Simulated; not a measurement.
**Nudged elastic band run: BBrCl2H2**

input.yaml

```yaml
crystal:
  periodic: [false, false, false]
  atoms:
    - { symbol: B, position_ang: [0.990429, -0.514307, 0.232727] }
    - { symbol: Br, position_ang: [1.770843, 1.150539, -0.306864] }
    - { symbol: Cl, position_ang: [0.726011, -1.781474, -0.947232] }
    - { symbol: Cl, position_ang: [0.543223, -0.770614, 1.906808] }
    - { symbol: H, position_ang: [-1.795418, 1.252315, -0.555809] }
    - { symbol: H, position_ang: [-2.235087, 0.663443, -0.329629] }
basis:
  gaussian: { orbitals: def2-SVP }
hamiltonian:
  xc: pbe
neb:
  order_check: false
  images: 2
  f_tol: 0.05
  max_iterations: 60
  climbing: false
  final_atoms:
    - { symbol: B, position_ang: [-0.18467521, -1.03857655, 0.35789888] }
    - { symbol: Br, position_ang: [0.88310741, 2.30884236, -0.76949721] }
    - { symbol: Cl, position_ang: [0.60492266, -1.99570571, -0.87381504] }
    - { symbol: Cl, position_ang: [0.44443148, -0.98034855, 1.98808824] }
    - { symbol: H, position_ang: [-0.54345305, 2.14972553, -0.79245596] }
    - { symbol: H, position_ang: [-1.20433228, -0.44403508, 0.08978208] }
  initial_path:
    images:
      - { positions_ang: [[0.990429, -0.514307, 0.232727], [1.770843, 1.150539, -0.306864], [0.726011, -1.781474, -0.947232], [0.543223, -0.770614, 1.906808], [-1.795418, 1.252315, -0.555809], [-2.235087, 0.663443, -0.329629]] }
      - { positions_ang: [[0.43438277, -0.49358395, 0.19683018], [1.33064664, 1.44631293, -0.43430232], [0.53223151, -1.71979556, -0.98497501], [0.3637623, -0.70552396, 1.88691626], [-1.13868105, 1.12304229, -0.46394572], [-1.52234118, 0.34945025, -0.20052239]] }
      - { positions_ang: [[0.04268137, -0.66834047, 0.23855414], [1.03473478, 1.83241405, -0.58851339], [0.49186873, -1.79120613, -0.96050269], [0.33083179, -0.77543547, 1.91400967], [-0.7213594, 1.42217913, -0.54282804], [-1.17875627, -0.01970911, -0.06071869]] }
      - { positions_ang: [[-0.18467521, -1.03857655, 0.35789888], [0.88310741, 2.30884236, -0.76949721], [0.60492266, -1.99570571, -0.87381504], [0.44443148, -0.98034855, 1.98808824], [-0.54345305, 2.14972553, -0.79245596], [-1.20433228, -0.44403508, 0.08978208]] }
```

Command:

```bash
$ dft run input.yaml --threads 2 --pin off --max-ram 3072MiB --backend cpu --events-out ev --progress --plain --runs-dir out
```

Output, in part (warnings, iteration lines, the closing report on the highest movable image, with atoms numbered from 0):

```
NEB end point (image 0): max|allowed force component| = 1.751e-2 eV/Å (the criterion of neb.relax_end_points is 1.000e-2)
NEB end point (image 3): max|allowed force component| = 2.992e-2 eV/Å (the criterion of neb.relax_end_points is 1.000e-2)
NEB iter   1: max|band force component| = 2.674e0 eV/Å  barrier→ = 1.9013 eV  barrier← = 1.4174 eV  Δτ_max = 0.2000 Å  (100 SCF iters)
NEB iter   2: max|band force component| = 1.691e0 eV/Å  barrier→ = 0.9195 eV  barrier← = 0.4355 eV  Δτ_max = 0.1469 Å  (62 SCF iters)
NEB iter   3: max|band force component| = 2.447e0 eV/Å  barrier→ = 0.9553 eV  barrier← = 0.4713 eV  Δτ_max = 0.0749 Å  (59 SCF iters)
NEB iter   4: max|band force component| = 1.117e0 eV/Å  barrier→ = 0.8148 eV  barrier← = 0.3309 eV  Δτ_max = 0.0974 Å  (54 SCF iters)
NEB iter   5: max|band force component| = 9.388e-1 eV/Å  barrier→ = 0.7720 eV  barrier← = 0.2880 eV  Δτ_max = 0.1443 Å  (52 SCF iters)
NEB iter   6: max|band force component| = 2.551e0 eV/Å  barrier→ = 0.7324 eV  barrier← = 0.2484 eV  Δτ_max = 0.0760 Å  (66 SCF iters)
NEB iter   7: max|band force component| = 1.007e0 eV/Å  barrier→ = 0.7110 eV  barrier← = 0.2270 eV  Δτ_max = 0.0398 Å  (54 SCF iters)
NEB iter   8: max|band force component| = 3.363e-1 eV/Å  barrier→ = 0.7137 eV  barrier← = 0.2298 eV  Δτ_max = 0.0420 Å  (55 SCF iters)
NEB iter   9: max|band force component| = 1.574e-1 eV/Å  barrier→ = 0.7095 eV  barrier← = 0.2255 eV  Δτ_max = 0.0163 Å  (52 SCF iters)
NEB iter  10: max|band force component| = 1.740e-1 eV/Å  barrier→ = 0.7067 eV  barrier← = 0.2228 eV  Δτ_max = 0.0082 Å  (54 SCF iters)
NEB iter  11: max|band force component| = 1.147e-1 eV/Å  barrier→ = 0.7066 eV  barrier← = 0.2226 eV  Δτ_max = 0.0082 Å  (55 SCF iters)
NEB iter  12: max|band force component| = 3.863e-2 eV/Å  barrier→ = 0.7050 eV  barrier← = 0.2210 eV  Δτ_max = 0.0000 Å  (104 SCF iters)
Total energy: -95763.41592976 eV, -3519.2406246440 hartree
Atom 0 at    -0.214410    -0.662586     0.221950 Å, force    -0.146377    -0.248895     0.079756 eV/Å
Atom 1 at     0.883000     1.956625    -0.641451 Å, force    -0.044729     0.201878    -0.073779 eV/Å
Atom 2 at     0.509082    -1.662391    -1.013312 Å, force    -0.018231    -0.124429     0.041464 eV/Å
Atom 3 at     0.346324    -0.641880     1.875461 Å, force    -0.018442    -0.123524     0.043928 eV/Å
Atom 4 at    -0.272251     1.071802    -0.393844 Å, force     0.145438     0.455486    -0.152786 eV/Å
Atom 5 at    -1.251744    -0.061669    -0.048803 Å, force     0.082340    -0.160515     0.061417 eV/Å
Dipole moment:    -0.181201    -0.089942     0.021569 e Å
```

The forces met the threshold. No image climbed, so the highest image needn't sit at the top of the path. A band with more images between the same ends climbed to 1.13 eV, so this one has probably stepped over the top. So few images can step over the top or miss a turn of the path. The orbitals stay closed-shell, which can raise the energy where a bond breaks towards radicals; this wasn't checked here.

Final band (atoms are numbered from 1 in the order of the input):

```tsv
image	path coordinate (Å)	energy (kJ/mol)	B1–Br2 (Å)	H5–H6 (Å)	B1–H6 (Å)
0	0.00	0.0	1.92	0.77	3.48
1	1.44	34.5	1.97	0.78	2.20
2	2.89	68.0	2.97	1.54	1.23
3	4.34	46.7	3.69	2.82	1.21
```

Time of the run: 37 s on 2 threads of Arm Neoverse V1, on a shared host, peak memory 0.13 GiB.
